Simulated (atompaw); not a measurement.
# Building the PAW (atompaw) potential for actinium (Ac) (PBEsol, scalar-relativistic).

actinium (Ac), PAW, made with atompaw 4.2.0.5 (PBEsol, scalar-relativistic). Core [Xe] 4f14 5d10, reference 5f0 6s2 6p6 6d1 7s1 7p0 (charge +1). Waves: 6s (bound): rc 2.30 bohr; 7s (bound): rc 2.70 bohr; 6p (bound): rc 3.00 bohr; 7p (bound, empty): rc 3.00 bohr; 6d (bound): rc 3.00 bohr; 6d channel at -0.1 Ry: rc 3.00 bohr; 5f (bound, empty): rc 3.00 bohr; 5f channel at 0.05 Ry: rc 3.00 bohr. Local part: vpsmatchnc scheme with l = 4 at -0.5 Ry, radius 2.20 bohr. Core correction: smooth core density matched at 2.40 bohr. Augmentation charge: sinc compensation charge, radius 2.75 bohr; PAW radius 3.00 bohr; waves and projectors: custom polynom vanderbiltortho.

Poles of the logarithmic derivatives, all-electron (AE) and pseudo (PS). s: poles at -3.3, 2.6 (AE) and -3.3, 2.5 (PS) Ry. p: poles at -1.5, 4.4 (AE) and -1.6, -1.5, 4.3 (PS) Ry. d: poles at 0.7 (AE) and 0.7, 2.9 (PS) Ry. f: poles at -0.2, 3.9 (AE) and -0.2, 4.1 (PS) Ry. Test radius 3.01 bohr.

- Cutoffs needed: 8 Ry and 15 Ry (the cutoffs (Ry, on a coarse ladder) from which the occupation-weighted sum of valence levels, in a spherical-Bessel basis at the reference potential, stays within 10 and 1 mRy of its value at 400 Ry) The cutoffs count occupied waves only; the empty 5f level needs 12 Ry at the loose tolerance.
- Ghost test: ghost states, extra bound levels that the all-electron valence spectrum of the same l lacks: s at -173.2 eV, p at -22.3 eV; a true bound ghost makes a file unfit for plane-wave use (spherical-Bessel basis up to 400 Ry, 20 bohr box)
- Lowest eigenvalue of the overlap operator: 0.23 (s channel)
- Overlap eigenvalues printed by atompaw (projector basis): 0.245, 0.4, 1.34, 1.52, 31.4, 381, 2.15e+03, 3.49e+03
- Share of each valence orbital outside the PAW sphere: 6s 1 %, 7s 80 %, 6p 7 %, 7p 93 %, 6d 50 %, 5f 13 %

The atompaw run behind this took 13 s of wall time on one thread (processor not recorded).
